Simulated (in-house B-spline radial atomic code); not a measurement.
Radial electron density of neutral oganesson, [Rn] 5f14 6d10 7s2 7p6. Method: Dirac-Kohn-Sham BP86, spherical fractional occupations, Fermi nucleus of rms radius 6.13519 fm. Calculated with an all-electron radial atomic-structure program (B-spline basis).

Columns: r (bohr), 4πr²n(r) (electrons per bohr), bar.

```
0.000169    14.77 ###
0.000214    20.39 ####
0.000271    27.46 #####
0.000343    36.32 #######
0.000433    47.07 ########
0.000548    60.31 ###########
0.000692    75.98 ##############
0.000875    94.46 #################
 0.00111    115.9 #####################
  0.0014      139 #########################
 0.00177    163.6 #############################
 0.00224    187.8 ##################################
 0.00283    209.2 #####################################
 0.00358    224.7 ########################################
 0.00452    231.5 #########################################
 0.00572    227.8 #########################################
 0.00723    214.9 #######################################
 0.00914    198.1 ####################################
  0.0116    186.9 #################################
  0.0146    190.7 ##################################
  0.0185    210.9 ######################################
  0.0234    234.5 ##########################################
  0.0295    240.7 ###########################################
  0.0373    222.3 ########################################
  0.0472    203.2 ####################################
  0.0597    215.8 #######################################
  0.0755    245.5 ############################################
  0.0954    236.6 ##########################################
   0.121    190.3 ##################################
   0.153    180.3 ################################
   0.193    198.1 ####################################
   0.244    162.9 #############################
   0.308    101.3 ##################
    0.39    85.31 ###############
   0.493    84.25 ###############
   0.623    62.14 ###########
   0.788    39.48 #######
   0.996    26.62 #####
    1.26    17.65 ###
    1.59    10.83 ##
    2.01    6.261 #
    2.55    3.433 #
    3.22    1.731 
    4.07   0.7148 
    5.14   0.2164 
     6.5  0.04208 
    8.22 0.004913 
    10.4 0.0003167
```

On this grid the curve has 4 maxima, near 0.00452, 0.0295, 0.0755, 0.193 bohr.

The 7p1/2 radial function P(r) = rR(r), positive near the nucleus, with its small component Q(r) (sign convention: Q ≈ (P' + κP/r)/2c):

```json
{"r (bohr)": "0.000169", "P": "0.0067", "Q": "0.01595"}
{"r (bohr)": "0.000271", "P": "0.01066", "Q": "0.02118"}
{"r (bohr)": "0.000433", "P": "0.0154", "Q": "0.02729"}
{"r (bohr)": "0.000692", "P": "0.0214", "Q": "0.03437"}
{"r (bohr)": "0.00111", "P": "0.02937", "Q": "0.04229"}
{"r (bohr)": "0.00177", "P": "0.04009", "Q": "0.05024"}
{"r (bohr)": "0.00283", "P": "0.05493", "Q": "0.05681"}
{"r (bohr)": "0.00452", "P": "0.0747", "Q": "0.05905"}
{"r (bohr)": "0.00723", "P": "0.09796", "Q": "0.05252"}
{"r (bohr)": "0.0116", "P": "0.115", "Q": "0.03258"}
{"r (bohr)": "0.0185", "P": "0.09952", "Q": "0.0006737"}
{"r (bohr)": "0.0295", "P": "0.0154", "Q": "-0.02829"}
{"r (bohr)": "0.0472", "P": "-0.1197", "Q": "-0.02665"}
{"r (bohr)": "0.0755", "P": "-0.1231", "Q": "0.008641"}
{"r (bohr)": "0.121", "P": "0.1315", "Q": "0.02047"}
{"r (bohr)": "0.193", "P": "0.1284", "Q": "-0.01109"}
{"r (bohr)": "0.308", "P": "-0.2746", "Q": "-0.007598"}
{"r (bohr)": "0.493", "P": "0.09571", "Q": "0.012"}
{"r (bohr)": "0.788", "P": "0.3658", "Q": "-0.002573"}
{"r (bohr)": "1.26", "P": "-0.4763", "Q": "-0.006603"}
{"r (bohr)": "2.01", "P": "-0.7926", "Q": "-0.0006123"}
{"r (bohr)": "3.22", "P": "-0.3626", "Q": "0.0006946"}
{"r (bohr)": "5.14", "P": "-0.06111", "Q": "0.0001761"}
{"r (bohr)": "8.22", "P": "-0.002664", "Q": "8.819e-06"}
```

The calculation behind this took 3.7 s (wall time) on one thread (processor not recorded).
